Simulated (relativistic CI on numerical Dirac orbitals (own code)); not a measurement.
## Pa³⁺: what numerical and physical settings do to a radial Dirac CI calculation

Reference input:

```
atom Pa  Z=91  charge=3  electrons=88
nucleus A=231  rms_radius_fm=5.6995
hamiltonian dirac-coulomb  breit=on  qed=on  c_scale=1
orbitals kli  potential=per-configuration
slater_scale 1
correlation none
mixing on
grid step=0.0125 r_max=64.9
scf mixing=0.4 start=green max_iterations=150 tolerance=2e-08 node_fill=0.05
configurations
  [Rn] 5f2
end
```

Computed lowest total energy -27211.59057 Ha, first excitation 4155.7 cm⁻¹, 12 SCF steps. Runs with settings changed; * marks those that are bad on purpose (the QED terms keep the true α when c is scaled):

```csv
Changed,Outcome,Lowest level,ΔE (Ha),First excitation (cm⁻¹),SCF steps,Message
speed of light × 2,converged,5f2 3H_4,1760,1238.7,13,
QED terms off,converged,5f2 3H_4,-25.3,4136.7,12,
Slater scale 1.2,converged,5f2 3H_4,-0.00598,4110.3,12,
"QED terms off, Slater scale 0.5",converged,5f2 3H_4,-25.3,2968.4,12,
configuration list: no such shell *,refused,,,,0,configuration [Xe] 4f14 5d10 5f2 6s2 2d6: l must be smaller than n
SCF tolerance 0.05 *,converged,5f2 3H_4,0.0163,4086.5,5,
```

With so few configurations and no correlation, terms lie too far apart (by 10 to 50 % near neutrality), their order can be wrong, and levels of other configurations are missing.
